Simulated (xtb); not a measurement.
All values below come from GFN2-xTB (xtb).

```
xtb start.xyz --ohess tight --gfn 2 --chrg 0 --uhf 0 --iterations 400

# start.xyz
15

C     -1.922860    -0.783887    -0.040382
C     -2.109272     0.590672     0.008405
C     -1.012857     1.455201     0.046602
C      0.286040     0.910145     0.034837
S      1.776526     1.775264     0.075494
C      2.696479     0.340572     0.029063
C      1.900864    -0.780119    -0.016579
C      0.499206    -0.470336    -0.014000
C     -0.631912    -1.320997    -0.051906
H     -2.783138    -1.448139    -0.069839
H     -3.116406     1.000868     0.017076
H     -1.160818     2.530592     0.084760
H      3.776736     0.385580     0.037385
H      2.299887    -1.786254    -0.050665
H     -0.498476    -2.399163    -0.090250
```

Output:

```
[...]
eigval :      784.38   803.76   832.39   858.32   872.10   906.43
eigval :      923.10  1036.60  1071.63  1079.33  1156.89  1173.56
eigval :     1194.18  1237.50  1314.63  1348.36  1407.90  1457.94
eigval :     1522.26  1567.07  1591.08  3078.11  3084.55  3091.91
eigval :     3099.66  3125.81  3154.74
           -------------------------------------------------
          |                Property Printout                |
           -------------------------------------------------

    * Orbital Energies and Occupations

         #    Occupation            Energy/Eh            Energy/eV
      -------------------------------------------------------------
         1        2.0000           -0.7269942             -19.7825
       ...           ...                  ...                  ...
        10        2.0000           -0.5141004             -13.9894
        11        2.0000           -0.5057385             -13.7618
        12        2.0000           -0.4989185             -13.5763
        13        2.0000           -0.4880366             -13.2802
        14        2.0000           -0.4830280             -13.1439
        15        2.0000           -0.4649179             -12.6511
        16        2.0000           -0.4569192             -12.4334
        17        2.0000           -0.4536637             -12.3448
        18        2.0000           -0.4355620             -11.8522
        19        2.0000           -0.4272536             -11.6262
        20        2.0000           -0.4253162             -11.5734
        21        2.0000           -0.3954250             -10.7601
        22        2.0000           -0.3769209             -10.2565 (HOMO)
        23                         -0.2528635              -6.8808 (LUMO)
        24                         -0.2286230              -6.2211
        25                         -0.2034417              -5.5359
        26                         -0.1840684              -5.0088
        27                         -0.1165493              -3.1715
        28                         -0.0964095              -2.6234
        29                         -0.0034841              -0.0948
        30                          0.0349842               0.9520
        31                          0.0414283               1.1273
        32                          0.1123518               3.0572
        33                          0.1331408               3.6229
       ...                                ...                  ...
        47                          0.7124773              19.3875
      -------------------------------------------------------------
                  HL-Gap            0.1240573 Eh            3.3758 eV
             Fermi-level           -0.3148922 Eh           -8.5687 eV

     #   Z          covCN         q      C6AA      α(0)
     1   6 C        2.918    -0.034    28.853     8.808
     2   6 C        2.924    -0.032    28.806     8.802
     3   6 C        2.932    -0.038    28.947     8.824
     4   6 C        3.009     0.034    27.222     8.559
     5  16 S        2.251    -0.062   143.618    20.170
     6   6 C        2.936    -0.010    28.267     8.720
     7   6 C        3.071    -0.050    29.165     8.855
     8   6 C        3.146     0.002    27.711     8.612
     9   6 C        2.916    -0.034    28.854     8.809
    10   1 H        0.926     0.033     2.540     2.492
    11   1 H        0.926     0.035     2.514     2.479
    12   1 H        0.926     0.039     2.464     2.455
    13   1 H        0.926     0.044     2.399     2.422
    14   1 H        0.926     0.039     2.468     2.457
    15   1 H        0.926     0.035     2.519     2.482

 Mol. C6AA /au·bohr⁶  :       4108.810576
 Mol. C8AA /au·bohr⁸  :     119832.866574
 Mol. α(0) /au        :        104.944182

Wiberg/Mayer (AO) data.
largest (>0.10) Wiberg bond orders for each atom

 ---------------------------------------------------------------------------
     #   Z sym  total        # sym  WBO       # sym  WBO       # sym  WBO
 ---------------------------------------------------------------------------
     1   6 C    3.992 --     9 C    1.496     2 C    1.383    10 H    0.971
     2   6 C    3.992 --     3 C    1.475     1 C    1.383    11 H    0.970
     3   6 C    3.991 --     2 C    1.475     4 C    1.380    12 H    0.969
                             9 C    0.111
     4   6 C    3.957 --     3 C    1.380     8 C    1.290     5 S    1.106
     5  16 S    2.543 --     6 C    1.150     4 C    1.106     7 C    0.102
     6   6 C    3.957 --     7 C    1.691     5 S    1.150    13 H    0.970
     7   6 C    3.988 --     6 C    1.691     8 C    1.187    14 H    0.963
                             5 S    0.102
     8   6 C    3.988 --     9 C    1.332     4 C    1.290     7 C    1.187
     9   6 C    3.992 --     1 C    1.496     8 C    1.332    15 H    0.968
                             3 C    0.111
    10   1 H    0.998 --     1 C    0.971
    11   1 H    0.999 --     2 C    0.970
    12   1 H    0.998 --     3 C    0.969
    13   1 H    0.997 --     6 C    0.970
    14   1 H    0.998 --     7 C    0.963
    15   1 H    0.999 --     9 C    0.968
 ---------------------------------------------------------------------------

Topologies differ in total number of bonds
Writing topology from bond orders to xtbtopo.mol

molecular dipole:
                 x           y           z       tot (Debye)
 q only:       -0.074      -0.186      -0.007
   full:       -0.090      -0.430      -0.016       1.118
molecular quadrupole (traceless):
                xx          xy          yy          xz          yz          zz
 q only:        1.954      -1.358      -0.164      -0.026       0.051      -1.790
  q+dip:        4.836      -2.999       0.494      -0.046       0.193      -5.330
   full:        3.629      -3.145      -0.960      -0.075       0.043      -2.668

           -------------------------------------------------
          |                Geometry Summary                 |
           -------------------------------------------------

      molecular mass/u    :      134.1983191
   center of mass at/Å    :        0.3848484       0.4118689       0.0173441
  moments of inertia/u·Å² :        0.1587582E+03   0.3826221E+03   0.5413803E+03
rotational constants/cm⁻¹ :        0.1061843E+00   0.4405817E-01   0.3113824E-01

 * 16 selected distances

     #   Z          #   Z                                           value/Å
     1   6 C        2   6 C                                       1.3950090
     2   6 C        3   6 C                                       1.3794902
     3   6 C        4   6 C                                       1.3864833
     4   6 C        5  16 S                                       1.7417604 (max)
     5  16 S        6   6 C                                       1.7327513
     6   6 C        7   6 C                                       1.3482753
     4   6 C        8   6 C                                       1.4081193
     7   6 C        8   6 C                                       1.4275019
     1   6 C        9   6 C                                       1.3767486
     8   6 C        9   6 C                                       1.3958869
     1   6 C       10   1 H                                       1.0799445
     2   6 C       11   1 H                                       1.0796294
     3   6 C       12   1 H                                       1.0791112
     6   6 C       13   1 H                                       1.0728113 (min)
     7   6 C       14   1 H                                       1.0755491
     9   6 C       15   1 H                                       1.0799728

 * 3 distinct bonds (by element types)

   Z      Z             #   av. dist./Å        max./Å        min./Å
   1 H    6 C           6     1.0778364     1.0799728     1.0728113
   6 C    6 C           8     1.3896893     1.4275019     1.3482753
Molecule has the following symmetry elements: (sigma)
It seems to be the Cs point group
   6 C   16 S           2     1.7372558     1.7417604     1.7327513

           -------------------------------------------------
          |               Frequency Printout                |
           -------------------------------------------------
 projected vibrational frequencies (cm⁻¹)
eigval :       -0.00    -0.00     0.00     0.00     0.00     0.00
eigval :      179.99   188.57   333.22   384.39   436.56   479.31
eigval :      503.67   527.80   652.77   670.26   704.41   756.61
eigval :      784.38   803.76   832.39   858.32   872.10   906.43
eigval :      923.10  1036.60  1071.63  1079.33  1156.89  1173.56
eigval :     1194.18  1237.50  1314.63  1348.36  1407.90  1457.94
eigval :     1522.26  1567.07  1591.08  3078.11  3084.55  3091.91
eigval :     3099.66  3125.81  3154.74
 reduced masses (amu)
   1: 18.57   2: 14.67   3: 17.51   4: 13.14   5: 17.15   6: 12.94   7: 15.22   8: 10.16
   9: 16.11  10:  9.70  11: 11.68  12: 19.17  13: 12.52  14:  9.80  15: 14.20  16: 10.78
  17: 14.76  18:  3.09  19:  3.95  20: 14.81  21:  3.26  22: 10.24  23:  3.48  24:  3.94
  25:  3.14  26:  9.24  27:  5.14  28:  4.49  29:  4.14  30:  2.70  31:  3.84  32:  4.46
  33:  8.66  34: 11.39  35:  8.95  36: 10.09  37: 11.37  38: 11.54  39: 11.55  40:  1.76
  41:  1.80  42:  1.86  43:  1.91  44:  1.83  45:  1.90
 IR intensities (km·mol⁻¹)
   1:  0.02   2:  0.10   3:  0.04   4:  0.02   5:  0.02   6:  0.24   7:  0.23   8:  0.65
   9:  0.67  10:  0.68  11:  0.42  12:  0.53  13:  0.80  14:  0.68  15:  0.02  16:  2.04
  17:  1.26  18:  1.25  19: 35.15  20: 19.05  21:  4.34  22:  1.27  23:  0.07  24:  0.47
  25:  0.02  26:  7.96  27:  0.80  28:  5.25  29:  6.38  30:  4.98  31: 10.32  32:  2.32
  33:  1.74  34:  2.05  35: 18.83  36:  1.23  37: 16.49  38:  3.54  39:  4.41  40:  2.55
  41: 19.47  42: 60.51  43: 31.59  44: 16.00  45:  9.48
 Raman intensities (Ä⁴*amu⁻¹)
   1:  0.00   2:  0.00   3:  0.00   4:  0.00   5:  0.00   6:  0.00   7:  0.00   8:  0.00
   9:  0.00  10:  0.00  11:  0.00  12:  0.00  13:  0.00  14:  0.00  15:  0.00  16:  0.00
  17:  0.00  18:  0.00  19:  0.00  20:  0.00  21:  0.00  22:  0.00  23:  0.00  24:  0.00
  25:  0.00  26:  0.00  27:  0.00  28:  0.00  29:  0.00  30:  0.00  31:  0.00  32:  0.00
  33:  0.00  34:  0.00  35:  0.00  36:  0.00  37:  0.00  38:  0.00  39:  0.00  40:  0.00
  41:  0.00  42:  0.00  43:  0.00  44:  0.00  45:  0.00
 output can be read by thermo (or use thermo option).
 writing <g98.out> molden fake output.
 recommended (thermochemical) frequency scaling factor: 1.0
           -------------------------------------------------
          |             Thermodynamic Functions             |
           -------------------------------------------------

cs  symmetry found (for desy threshold:  0.10E+00) used in thermo

          ...................................................
          :                      SETUP                      :
          :.................................................:
          :  # frequencies                          39      :
          :  # imaginary freq.                       0      :
          :  linear?                             false      :
          :  only rotor calc.                    false      :
          :  symmetry                               cs      :
          :  rotational number                       1      :
          :  scaling factor                  1.0000000      :
          :  rotor cutoff                   50.0000000 cm⁻¹ :
          :  imag. cutoff                  -20.0000000 cm⁻¹ :
          :.................................................:

    mode    ω/cm⁻¹     T·S(HO)/kcal·mol⁻¹    T·S(FR)/kcal·mol⁻¹   T·S(vib)
   ------------------------------------------------------------------------
       1    179.99    -0.69425 ( 99.41%)    -0.67703 (  0.59%)    -0.69415
       2    188.57    -0.66841 ( 99.51%)    -0.66324 (  0.49%)    -0.66839
   ------------------------------------------------------------------------

   temp. (K)  partition function   enthalpy   heat capacity  entropy
                                   cal/mol     cal/K/mol   cal/K/mol   J/K/mol
 298.15  VIB   8.67                 2469.616     21.707     12.575
         ROT  0.438E+06              888.752      2.981     28.796
         INT  0.380E+07             3358.368     24.688     41.371
         TR   0.150E+28             1481.254      4.968     40.576
         TOT                        4839.6223    29.6565    81.9473   342.8674

       T/K    H(0)-H(T)+PV         H(T)/Eh          T*S/Eh         G(T)/Eh
   ------------------------------------------------------------------------
    298.15    0.771243E-02    0.118413E+00    0.389358E-01    0.794768E-01
   ------------------------------------------------------------------------

         :::::::::::::::::::::::::::::::::::::::::::::::::::::
         ::                  THERMODYNAMIC                  ::
         :::::::::::::::::::::::::::::::::::::::::::::::::::::
         :: total free energy         -23.340539500246 Eh   ::
         ::.................................................::
         :: total energy              -23.420016255787 Eh   ::
         :: zero point energy           0.110700121369 Eh   ::
         :: G(RRHO) w/o ZPVE           -0.031223365829 Eh   ::
         :: G(RRHO) contrib.            0.079476755541 Eh   ::
         :::::::::::::::::::::::::::::::::::::::::::::::::::::

optimized geometry written to: xtbopt.xyz

           -------------------------------------------------
          | TOTAL ENERGY              -23.420016255787 Eh   |
          | TOTAL ENTHALPY            -23.301603705363 Eh   |
          | TOTAL FREE ENERGY         -23.340539500246 Eh   |
          | GRADIENT NORM               0.000197469558 Eh/α |
          | HOMO-LUMO GAP               3.375772262575 eV   |
           -------------------------------------------------

------------------------------------------------------------------------
```

Cost: very roughly 1.9 core-seconds.
